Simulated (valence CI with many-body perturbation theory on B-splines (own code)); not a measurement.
## A CI+MBPT run for Fr⁵⁵⁺

Calculated by valence CI with perturbative core correlation (CI+MBPT): four valence electrons over a frozen Dirac-Fock core [Ar] 3d10, radial functions for each j: 3 s, 3 p, 2 d, 1 f, with the one-electron correlation potential Σ1 (screened to all orders), the two-electron term Σ2, the three-electron term Σ3, Breit, model QED; selected single and double excitations, second order for the rest, scaled by the run's own slope (own B-spline code, finite nucleus).

Command, and the settings that its task file holds:

```sh
python run_cv.py task.json out
```

```
atom Fr  Z=87  mass_number=223  rms_radius_fm=5.6951
core [Ar] 3d10
valence 4s2 4p2
avg = 1
basis = S
breit = 1
cap = 10000
capref = 1200
cscale = 1
de = 0.0
dress = 0
eps = 2e-08
extrap = 1
h = 0.27
hh = 1
l2 = 3
lcore = 6
maxit = 60
n2 = 5
natural = 1
nlev = 21
nno = [0, 0, 0, 0, 0]
nroot = 26
nsp = [3, 3, 2, 1, 0]
pt2 = 1
qed = 1
rpa = 1
s1 = 1
s2 = 1
s3 = 1
screen = 1
tol = 2e-05
whole = 1
```

It took 16 s on 1 thread of Arm Neoverse V2, with other jobs on the host.

Log. The first blocks belong to the next ion, which gives the ionisation energy. Fields: 2J, parity (1 odd), roots, reference size, generating configurations, candidates as configurations/state functions, variational space P, stored matrix elements, Davidson steps; e2 is the range of second-order energies in hartree. The first line gives the box (bohr), its intervals, the orbitals and the steps of their self-consistent field. Window is the range of levels sought, series limit the energy at which the first omitted orbital would enter, core excitation an estimate of the first excitation out of the core, left out the lowest levels not solved, and shifts from estimates the range by which levels moved from their first estimate, all in cm⁻¹.

```
rmax 2.0 intervals 55 orbitals 15 references ['4s2 4p2', '4s 4p3', '4s2 4p 4d', '4s2 4p 4f', '4p4'] scf 3 t 1.1
2J=1 par=1 roots 2 ref 23 generators 4 cand 160/224 P 114/161 nnz 0 it 0
2J=1 par=1 roots 2 ref 23 generators 9 cand 89/116 P 143/198 nnz 0 it 0
   second order: generators 12 cand 77/103 e2 -0.00000 -0.00000
reference levels 428, estimated 89, window 5391307 1/cm; series limit 14184395, core excitation 19550679
2J=0 par=0 roots 3 ref 22 generators 9 cand 114/158 P 355/538 nnz 0 it 0
2J=0 par=0 roots 3 ref 22 generators 14 cand 200/325 P 384/586 nnz 0 it 0
   second order: generators 23 cand 345/556 e2 -0.00001 -0.00000
2J=2 par=0 roots 3 ref 35 generators 5 cand 85/257 P 400/1357 nnz 0 it 2
2J=2 par=0 roots 3 ref 35 generators 12 cand 248/1011 P 420/1415 nnz 0 it 4
   second order: generators 23 cand 334/1280 e2 -0.00000 -0.00000
2J=4 par=0 roots 5 ref 55 generators 10 cand 105/494 P 539/2060 nnz 0 it 3
2J=4 par=0 roots 5 ref 55 generators 26 cand 251/1407 P 557/2153 nnz 0 it 4
   second order: generators 43 cand 308/1830 e2 -0.00000 -0.00000
2J=4 par=1 roots 7 ref 57 generators 15 cand 248/1393 P 427/1543 nnz 0 it 4
2J=4 par=1 roots 7 ref 57 generators 27 cand 376/2135 P 496/1875 nnz 0 it 5
   second order: generators 39 cand 356/2053 e2 -0.00000 -0.00000
2J=2 par=1 roots 6 ref 44 generators 15 cand 319/1307 P 399/1155 nnz 0 it 0
2J=2 par=1 roots 6 ref 44 generators 24 cand 384/1591 P 487/1454 nnz 0 it 4
   second order: generators 36 cand 365/1525 e2 -0.00000 -0.00000
2J=6 par=1 roots 4 ref 53 generators 10 cand 216/1342 P 419/1532 nnz 0 it 4
2J=6 par=1 roots 4 ref 53 generators 26 cand 377/2368 P 481/1854 nnz 0 it 4
   second order: generators 34 cand 315/2046 e2 -0.00000 -0.00000
2J=0 par=1 roots 3 ref 16 generators 8 cand 292/462 P 302/437 nnz 0 it 0
2J=0 par=1 roots 3 ref 16 generators 17 cand 291/486 P 399/591 nnz 0 it 0
   second order: generators 25 cand 313/501 e2 -0.00000 -0.00000
2J=6 par=0 roots 3 ref 40 generators 7 cand 169/1000 P 449/1903 nnz 0 it 3
2J=6 par=0 roots 3 ref 40 generators 16 cand 245/1377 P 473/2031 nnz 0 it 4
   second order: generators 28 cand 322/1951 e2 -0.00000 -0.00000
2J=8 par=1 roots 1 ref 37 generators 3 cand 187/833 P 208/762 nnz 0 it 0
2J=8 par=1 roots 1 ref 37 generators 8 cand 347/1603 P 253/963 nnz 0 it 0
   second order: generators 15 cand 375/1797 e2 -0.00000 -0.00000
2J=8 par=0 roots 1 ref 31 generators 4 cand 111/601 P 388/1428 nnz 0 it 3
2J=8 par=0 roots 1 ref 31 generators 9 cand 193/1090 P 407/1535 nnz 0 it 4
   second order: generators 15 cand 292/1737 e2 -0.00001 -0.00001
left out: unestimated 7805216, estimated 5936123, shifts from estimates -2 to 0
operators 1.4
```

The Davidson iterations converged. The settings are bad on purpose, so the numbers may not be properties of the ion.

The last digits are not significant, and no measured levels were compared; by estimate large intervals hold to a few tenths of a per cent, small ones and those within an open d or f shell to about a per cent.

| Quantity | Value |
| --- | --- |
| Valence energy | -548.8102 hartree |
| Ionisation energy | 3558.1 eV (NIST: 3556 ± 5 eV (theoretical)) |
| Reference configurations for the orbitals | 4s2 4p2, 4s 4p3, 4s2 4p 4d, 4s2 4p 4f, 4p4 |
| Radial orbitals | 15 |
| Box radius | 2.047 bohr |
| Largest variational space | 2153 |
| Lowest levels | (4s^2 4p1/2^2) J=0 0.00, (4s^2 4p1/2 4p3/2) J=1 1807.6, (4s^2 4p1/2 4p3/2) J=2 1851.5, (4s 4p1/2^2 4p3/2) J=2 2869.7, (4s 4p1/2^2 4p3/2) J=1 3018.7, (4s^2 4p1/2 4d3/2) J=2 3418.3, (4s^2 4p1/2 4d3/2) J=1 3613.0, (4s^2 4p3/2^2) J=2 3692.7, (4s^2 4p3/2^2) J=0 3787.1, (4s^2 4p1/2 4d5/2) J=2 3901.1, (4s^2 4p1/2 4d5/2) J=3 3911.2, (4s 4p1/2^2 4d3/2) J=1 4492.7, (4s 4p1/2^2 4d3/2) J=2 4532.5, (4s 4p1/2 4p3/2^2) J=2 [a] 4637.6 × 10³ cm⁻¹ |

Levels are named by their leading jj configuration (3d3/2^4 stands for four electrons in 3d with j = 3/2), which in mixed levels can hold well under half, so a name can repeat and another be missing. Letters in brackets count levels of one name in rising energy.
